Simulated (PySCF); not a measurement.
[Pb(NCS)2]2+ at several levels of theory

Computed with PySCF 2.14.0 (density fitting, no spin-orbit coupling) at the geometry relaxed with PBE0:

```xyz
7
[Pb(NCS)2]2+ (singlet)
Pb    0.0000    0.0000   -2.2075
N     0.6995    0.0000    0.0652
C     1.4846    0.0000    1.0557
S     2.5098    0.0000    2.1833
N    -0.6995    0.0000    0.0652
C    -1.4846    0.0000    1.0557
S    -2.5098    0.0000    2.1833
```

| level | basis | state | HOMO (eV) | gap (eV) | charge on Pb1 (e) | dipole about the centre of mass (D) | largest force component (eV/Å) |
| --- | --- | --- | --- | --- | --- | --- | --- |
| PBE0 | Pb def2-SVP with ECP60, N def2-SVP, C def2-SVP, S def2-SVP | singlet | -15.52 | 2.95 | 1.49 | 3.46 | 0.02 |
| BLYP | the same | singlet | -14.31 | 1.08 | 1.38 | 4.24 | 0.92 |
| wB97X | the same | singlet | -17.56 | 6.92 | 1.51 | 3.06 | 0.42 |

Charges are Mulliken's, which hang on the basis. The relaxation used the grid (50, 194), these runs (75, 302) or, all-electron (x2c bases, spin-free X2C Hamiltonian), (99, 590).

**Question.** What does PBE0 with Pb def2-TZVP with ECP60, N def2-TZVP, C def2-TZVP, S def2-TZVP give here?

**Answer.** state singlet, HOMO (eV) -15.39, gap (eV) 2.86, charge on Pb1 (e) 1.44, dipole about the centre of mass (D) 3.69, largest force component (eV/Å) 0.56. Time: 26 s on 2 threads of Arm Neoverse V1 (shared host), from free ions and atoms.

In the first row's basis the gap widens with exact exchange: 1.1 eV for BLYP (none); 3.0 eV for PBE0 (a fixed share); 6.9 eV for wB97X (rising or full at long range).

On relaxing from the template, bonds within or between ligands changed, so the formula names the start rather than the bonding at the end.
